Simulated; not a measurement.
Species: Nd3+. Configuration: [Xe] 4f2.5 6p0.5 (fractional occupations, a model configuration). Calculated with a radial shooting solver on a logarithmic mesh with Libxc functionals: Dirac Kohn-Sham, PBEsol, spin-unpolarised, spherical densities, finite nucleus; open shells fill j = l - 1/2 first; Fermi nuclear charge, rms radius 4.9123 fm.

Normalised radial functions P(r) = r R(r) (large component), r in bohr:

r            6p1/2
0.0009768   0.0010
0.001324    0.0014
0.001794    0.0021
0.002412    0.0030
0.003269    0.0046
0.004431    0.0070
0.006005    0.0107
0.008138    0.0165
0.01094     0.0249
0.01483     0.0373
0.0201      0.0539
0.02724     0.0735
0.03691     0.0913
0.04963     0.0973
0.06726     0.0773
0.09115     0.0190
0.1235     -0.0682
0.1674     -0.1360
0.2251     -0.1136
0.3051      0.0255
0.4135      0.1824
0.5603      0.1764
0.7594     -0.0480
1.029      -0.2971
1.384      -0.3011
1.875       0.0187
2.542       0.4394
3.445       0.6232
4.668       0.4603
6.276       0.1873
8.506       0.0349
11.53       0.0024

6p1/2: eigenvalue -18.220 eV, 4 radial nodes at r = 0.0979, 0.292, 0.721, 1.85 bohr, <r> = 3.69 bohr, 90 % of the charge inside 5.23 bohr.

Run time: the run behind this needed 0.23 s on one thread of Arm Neoverse N1. The host was shared with other jobs, which can slow a run.
